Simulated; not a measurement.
Nudged elastic band run: CH6BClO2

Input file:

```yaml
crystal:
  periodic: [false, false, false]
  atoms:
    - { symbol: B, position_ang: [0.211691, 0.008316, 0.285444] }
    - { symbol: C, position_ang: [0.048413, 0.298461, 1.814907] }
    - { symbol: H, position_ang: [-0.89582, -0.082735, 2.228896] }
    - { symbol: H, position_ang: [0.894653, -0.101339, 2.393398] }
    - { symbol: H, position_ang: [0.039248, 1.392441, 1.961906] }
    - { symbol: O, position_ang: [1.427999, -0.063837, -0.286073] }
    - { symbol: H, position_ang: [1.391036, -0.182727, -1.240931] }
    - { symbol: Cl, position_ang: [-1.235622, 0.181304, -0.799978] }
    - { symbol: O, position_ang: [-0.239104, -2.40676, 0.461267] }
    - { symbol: H, position_ang: [-1.129098, -2.258801, 0.117837] }
    - { symbol: H, position_ang: [-0.373097, -2.602622, 1.395128] }
basis:
  gaussian: { orbitals: def2-SVP }
hamiltonian:
  xc: pbe0
neb:
  order_check: false
  images: 5
  f_tol: 0.05
  max_iterations: 60
  final_atoms:
    - { symbol: B, position_ang: [-0.14695227, -0.69338804, -0.80710537] }
    - { symbol: C, position_ang: [0.0546829, -0.07152046, 2.58909894] }
    - { symbol: H, position_ang: [-0.94810283, 0.3568887, 2.46434549] }
    - { symbol: H, position_ang: [0.38015597, 0.04134322, 3.63134357] }
    - { symbol: H, position_ang: [0.75365256, 0.45227096, 1.92373563] }
    - { symbol: O, position_ang: [0.95556408, 0.05402269, -1.00897721] }
    - { symbol: H, position_ang: [1.75895558, -0.47339541, -0.93224272] }
    - { symbol: Cl, position_ang: [-1.72860792, 0.10997504, -0.89783489] }
    - { symbol: O, position_ang: [-0.05749138, -2.01968904, -0.5434864] }
    - { symbol: H, position_ang: [-0.91374823, -2.4378102, -0.41110626] }
    - { symbol: H, position_ang: [0.03219054, -1.13699648, 2.32403022] }
  initial_path:
    images:
      - { positions_ang: [[0.211691, 0.008316, 0.285444], [0.048413, 0.298461, 1.814907], [-0.89582, -0.082735, 2.228896], [0.894653, -0.101339, 2.393398], [0.039248, 1.392441, 1.961906], [1.427999, -0.063837, -0.286073], [1.391036, -0.182727, -1.240931], [-1.235622, 0.181304, -0.799978], [-0.239104, -2.40676, 0.461267], [-1.129098, -2.258801, 0.117837], [-0.373097, -2.602622, 1.395128]] }
      - { positions_ang: [[0.13761865, 0.003149, 0.18872325], [0.02750527, 0.20236151, 1.8583383], [-0.93299857, -0.16127075, 2.25816788], [0.85260315, -0.29422738, 2.37005717], [0.0907536, 1.27453468, 2.07692715], [1.3558745, -0.0378032, -0.42657085], [1.4384382, -0.43245954, -1.11176434], [-1.36344925, 0.10352718, -0.84581186], [-0.2240826, -2.14276728, 0.49032799], [-0.94718378, -2.23356213, 0.01516452], [-0.29478018, -2.09978108, 1.45824177]] }
      - { positions_ang: [[0.0635463, -0.00201799, 0.09200249], [0.00659755, 0.10626201, 1.9017696], [-0.97017714, -0.2398065, 2.28743977], [0.81055329, -0.48711576, 2.34671635], [0.1422592, 1.15662835, 2.19194831], [1.28375001, -0.01176941, -0.56706869], [1.48584041, -0.68219208, -0.98259768], [-1.4912765, 0.02575036, -0.89164572], [-0.2090612, -1.87877456, 0.51938899], [-0.76526957, -2.20832326, -0.08750795], [-0.21646335, -1.59694016, 1.52135555]] }
      - { positions_ang: [[-0.01052605, -0.00718499, -0.00471826], [-0.01431018, 0.01016252, 1.9452009], [-1.00735571, -0.31834225, 2.31671165], [0.76850344, -0.68000414, 2.32337552], [0.19376479, 1.03872203, 2.30696946], [1.21162551, 0.01426439, -0.70756654], [1.53324261, -0.93192462, -0.85343102], [-1.61910375, -0.05202647, -0.93747958], [-0.19403979, -1.61478184, 0.54844998], [-0.58335535, -2.18308438, -0.19018043], [-0.13814653, -1.09409924, 1.58446932]] }
      - { positions_ang: [[-0.05600146, -0.23591934, -0.27218063], [0.00868752, -0.01706514, 2.15983358], [-0.98760475, -0.09326526, 2.36592293], [0.63905428, -0.43955502, 2.75936487], [0.38039405, 0.84323834, 2.17922485], [1.1262717, 0.02751716, -0.80803676], [1.60848027, -0.77908155, -0.87970158], [-1.65560514, 0.00197404, -0.92426468], [-0.14852365, -1.74975091, 0.18447119], [-0.69348631, -2.26799299, -0.26382237], [-0.08136751, -1.10839832, 1.83098962]] }
      - { positions_ang: [[-0.10147686, -0.46465369, -0.539643], [0.03168521, -0.0442928, 2.37446626], [-0.96785379, 0.13181172, 2.41513421], [0.50960512, -0.1991059, 3.19535422], [0.5670233, 0.64775465, 2.05148024], [1.04091789, 0.04076992, -0.90850699], [1.68371792, -0.62623848, -0.90597215], [-1.69210653, 0.05597454, -0.91104979], [-0.10300752, -1.88471997, -0.17950761], [-0.80361727, -2.35290159, -0.33746432], [-0.02458848, -1.1226974, 2.07750992]] }
      - { positions_ang: [[-0.14695227, -0.69338804, -0.80710537], [0.0546829, -0.07152046, 2.58909894], [-0.94810283, 0.3568887, 2.46434549], [0.38015597, 0.04134322, 3.63134357], [0.75365256, 0.45227096, 1.92373563], [0.95556408, 0.05402269, -1.00897721], [1.75895558, -0.47339541, -0.93224272], [-1.72860792, 0.10997504, -0.89783489], [-0.05749138, -2.01968904, -0.5434864], [-0.91374823, -2.4378102, -0.41110626], [0.03219054, -1.13699648, 2.32403022]] }
```

Run as:

```bash
$ dft run input.yaml --threads 2 --pin off --max-ram 3072MiB --backend cpu --events-out ev --progress --plain --runs-dir out
```

Output, in part (warnings, iteration lines, the closing report on the highest movable image, with atoms numbered from 0):

```
NEB end point (image 0): max|allowed force component| = 2.235e-2 eV/Å (the criterion of neb.relax_end_points is 1.000e-2)
NEB end point (image 6): max|allowed force component| = 7.823e-3 eV/Å (the criterion of neb.relax_end_points is 1.000e-2)
NEB iter   1: max|band force component| = 1.434e1 eV/Å  barrier→ = 4.4032 eV  barrier← = 5.6097 eV  Δτ_max = 0.1992 Å  (183 SCF iters)
NEB iter   2: max|band force component| = 3.475e0 eV/Å  barrier→ = 2.7289 eV  barrier← = 3.9354 eV  Δτ_max = 0.2000 Å  (167 SCF iters)
NEB iter   3: max|band force component| = 2.651e0 eV/Å  barrier→ = 2.2858 eV  barrier← = 3.4923 eV  Δτ_max = 0.1996 Å  (161 SCF iters)
NEB iter   4: max|band force component| = 1.560e0 eV/Å  barrier→ = 1.9648 eV  barrier← = 3.1713 eV  Δτ_max = 0.2000 Å  (152 SCF iters)
NEB iter   5: max|band force component| = 1.965e0 eV/Å  barrier→ = 1.5097 eV  barrier← = 2.7162 eV  Δτ_max = 0.1004 Å  (142 SCF iters)
NEB iter   6: max|band force component| = 1.198e0 eV/Å  barrier→ = 1.2596 eV  barrier← = 2.4661 eV  Δτ_max = 0.1006 Å  (147 SCF iters)
NEB iter   7: max|band force component| = 6.056e-1 eV/Å  barrier→ = 1.1453 eV  barrier← = 2.3518 eV  Δτ_max = 0.1000 Å  (146 SCF iters)
NEB iter   8: max|band force component| = 1.773e0 eV/Å  barrier→ = 1.0715 eV  barrier← = 2.2781 eV  CI = image 3  Δτ_max = 0.1019 Å  (148 SCF iters)
NEB iter   9: max|band force component| = 1.052e0 eV/Å  barrier→ = 1.4399 eV  barrier← = 2.6465 eV  CI = image 3  Δτ_max = 0.1947 Å  (144 SCF iters)
NEB iter  10: max|band force component| = 4.959e-1 eV/Å  barrier→ = 1.4073 eV  barrier← = 2.6138 eV  CI = image 3  Δτ_max = 0.0966 Å  (144 SCF iters)
NEB iter  11: max|band force component| = 3.248e-1 eV/Å  barrier→ = 1.3802 eV  barrier← = 2.5867 eV  CI = image 3  Δτ_max = 0.0504 Å  (148 SCF iters)
NEB iter  12: max|band force component| = 2.039e-1 eV/Å  barrier→ = 1.3627 eV  barrier← = 2.5693 eV  CI = image 3  Δτ_max = 0.0915 Å  (151 SCF iters)
NEB iter  13: max|band force component| = 5.074e-1 eV/Å  barrier→ = 1.3540 eV  barrier← = 2.5606 eV  CI = image 3  Δτ_max = 0.0436 Å  (148 SCF iters)
NEB iter  14: max|band force component| = 1.103e-1 eV/Å  barrier→ = 1.3512 eV  barrier← = 2.5578 eV  CI = image 3  Δτ_max = 0.0461 Å  (150 SCF iters)
NEB iter  15: max|band force component| = 5.861e-2 eV/Å  barrier→ = 1.3494 eV  barrier← = 2.5560 eV  CI = image 3  Δτ_max = 0.0321 Å  (151 SCF iters)
NEB iter  16: max|band force component| = 4.632e-2 eV/Å  barrier→ = 1.3490 eV  barrier← = 2.5555 eV  CI = image 3  Δτ_max = 0.0000 Å  (280 SCF iters)
Total energy: -18410.51978260 eV, -676.5741229122 hartree
Atom 0 at     0.002323    -0.392615     0.105246 Å, force     0.016387    -0.016388     0.012868 eV/Å
Atom 1 at    -0.028876    -0.073752     1.869561 Å, force     0.027705    -0.002384     0.015313 eV/Å
Atom 2 at    -0.921387    -0.257418     2.490741 Å, force    -0.002211    -0.001080     0.004275 eV/Å
Atom 3 at     0.885550    -0.314678     2.434196 Å, force    -0.002029     0.002643     0.000279 eV/Å
Atom 4 at    -0.019987     1.009103     1.682634 Å, force    -0.006099    -0.005481    -0.002143 eV/Å
Atom 5 at     1.162729     0.050056    -0.486546 Å, force     0.002908     0.011985    -0.006765 eV/Å
Atom 6 at     1.854930    -0.616417    -0.477681 Å, force    -0.006797    -0.007630    -0.000363 eV/Å
Atom 7 at    -1.552404     0.273540    -0.591238 Å, force    -0.008896    -0.003538    -0.012910 eV/Å
Atom 8 at    -0.094074    -1.953183     0.205297 Å, force    -0.018188     0.024112     0.000726 eV/Å
Atom 9 at    -0.953776    -2.230157    -0.141480 Å, force     0.010324    -0.014841    -0.011692 eV/Å
Atom 10 at    -0.194729    -1.312779     1.241073 Å, force    -0.013105     0.012603     0.000412 eV/Å
Dipole moment:     0.103541    -0.495336     0.433570 e Å
```

It converged. Neighbouring images differ by up to 2.3 eV, so the band resolves the path poorly. A vibrational analysis at the climbing image gives one clearly imaginary mode, 1354i cm⁻¹, and a faint second one (40i cm⁻¹) that may be numerical noise or a soft torsion: probably a first-order saddle point. The orbitals stay closed-shell, which can raise the energy where a bond breaks towards radicals; this wasn't checked here.

Final band (atoms are numbered from 1 in the order of the input):

```
image  path coordinate (Å)  energy (eV)  B1–C2 (Å)  O9–H11 (Å)  B1–O9 (Å)
    0                 0.00         0.00       1.57        0.96       2.46
    1                 0.97         0.20       1.58        0.97       1.80
    2                 1.93         0.21       1.60        0.97       1.83
    3                 2.90         1.35       1.79        1.22       1.57
    4                 4.07        -0.94       2.77        2.08       1.36
    5                 5.24        -1.20       3.43        2.72       1.36
    6                 6.42        -1.21       3.46        3.00       1.36
```

Run time: 2.8 min on 2 threads of Arm Neoverse V2, with other jobs on the host, peak memory 0.23 GiB.
